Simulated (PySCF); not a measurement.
C$_{5}$H$_{5}$In, triplet, at the geometry of the source list (the spin is typed, not shown lowest) (all electrons, no relativity). Base run: CAMB3LYP/STO-3G run with PySCF.

PySCF was given this input:
```python
from pyscf import gto, scf, dft

mol = gto.M(
    atom='''
In    1.50180000    0.15170000   -1.54640000
C     0.36990000   -1.04090000    0.48350000
C    -0.63820000   -0.90110000   -0.48390000
C    -0.91920000    0.46900000   -0.62320000
C    -0.08390000    1.17480000    0.25720000
C     0.71380000    0.24120000    0.94120000
H     0.72700000   -1.97450000    0.89300000
H    -1.19070000   -1.70740000   -0.94410000
H    -1.72360000    0.89110000   -1.20750000
H    -0.13520000    2.23310000    0.46670000
H     1.37820000    0.46310000    1.76370000
''',
    basis='sto-3g',
    spin=2,
    verbose=3,
)

mf = dft.UKS(mol)
mf.xc = 'camb3lyp'
mf.kernel()
```

The base run was repeated with changes; each row names its change, and settings that it needs were set with it.

```
change                                      E (Eh)  HOMO (eV)  dipole (D)  <S^2>  core-seconds (rough)        outcome
-------------------------------------  -----------  ---------  ----------  -----  --------------------  -------------
base                                   -5875.88894      -0.21        2.63  2.003                    50      converged
functional = lda,vwn                             -          -           -      -                     -  not converged
functional = o3lyp                     -5877.34305       1.55        2.54  2.005                    20      converged
functional = pbe; dispersion = d3bjm   -5875.01957       1.88        2.11  2.006                    30      converged
functional = tpss                      -5875.66539       1.74        2.29  2.008                    70      converged
functional = revpbe                    -5875.47609       1.89        2.26  2.007                    20      converged
functional = tpssh                     -5875.74819       1.40        2.41  2.008                    30      converged
functional = blyp; dispersion = d3bj             -          -           -      -                     -  not converged
functional = bp86                                -          -           -      -                     -  not converged
functional = b3lyp; dispersion = d3bj  -5875.84766       1.21        2.48  2.004                    20      converged
functional = pbe; dispersion = d4      -5875.01014       1.88        2.11  2.006                    30      converged
functional = pbe; dispersion = d3zero  -5875.00209       1.88        2.11  2.006                    30      converged
functional = bhandhlyp                 -5875.91226       0.27        2.76  2.004                    20      converged
```

Total energies compare only within one method and basis.

Open shells are given as the SCF converged; they aren't shown to be the lowest states, and a large step between rows can be another state.
